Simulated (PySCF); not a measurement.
Compound: PdCpI(PH3), C5H8IPPd (singlet state).
SMILES: `[PH3]->[Pd+]1234([I])<-[cH]5[cH]->1[cH]->2[cH-]->3[cH]->45`

Computed with PySCF, TDDFT CAM-B3LYP/def2-SVPD, vertical, gas phase, core orbitals frozen in the response, def2 core potentials past Kr. Geometry: PBE0-D3(BJ)/def2-SVP; no solvent, vibrations or thermal averaging. Spin–orbit coupling is left out.

Lowest singlets, with some entries withheld (?).

| state | λ (nm) | f | main configurations (H = HOMO, L = LUMO) |
| --- | --- | --- | --- |
| S1 | ? | 0.0000 | H→L (92%) |
| S2 | 440.1 | ? | H-1→L (88%) |
| S3 | 397.9 | 0.0026 | ? |
| S4 | 366.1 | 0.016 | ? |
| S5 | 300.2 | ? | H-5→L (84%), H-2→L (10%) |
| S6 | 291.9 | ? | H-3→L (53%), H-7→L (16%), H-1→L (8%) |
| S7 | 266.5 | 0.098 | ? |
| S8 | 243.8 | 0.0028 | H-8→L (70%), H-6→L (11%) |
| S9 | ? | 0.018 | H→L+1 (84%) |
| S10 | 233.1 | 0.293 | H→L+2 (82%) |

Q: Supply the missing values.

A: 
- S1: λ = 703.6 nm
- S2: f = 0.0053
- S3: H-2→L (78%), H-5→L (10%)
- S4: H-4→L (74%)
- S5: f = 0.0060
- S6: f = 0.252
- S7: H-7→L (53%), H-3→L (20%), H-6→L (12%)
- S9: λ = 241.2 nm

Q: What is the mean static polarisability from the same response equations?

A: 157.7 au (23.37 Å³), with principal values 117.4, 154.7 and 200.9 au.

Q: How far apart are S2 and S9, in eV and cm⁻¹?

A: 5.139 − 2.817 = 2.322 eV, or about 18730 cm⁻¹.

Q: Where do the lowest triplets lie (Tamm–Dancoff)?

A: T1 1.32 eV, H→L (90%); T2 2.47 eV, H-1→L (83%); T3 2.67 eV, H-4→L (37%), H-2→L (30%), H-3→L (13%); T4 2.83 eV, H-2→L (42%), H-4→L (23%), H-5→L (15%). E(S1) − E(T1) = +0.44 eV.

All these states lie below the vertical ionisation energy of 7.42 eV (ΔSCF).

On one thread, Intel Xeon at 2.50 GHz (x86_64) (shared host), this took 18 min (with the writing of density and orbital grids) and 1.7 GiB of memory at its peak.
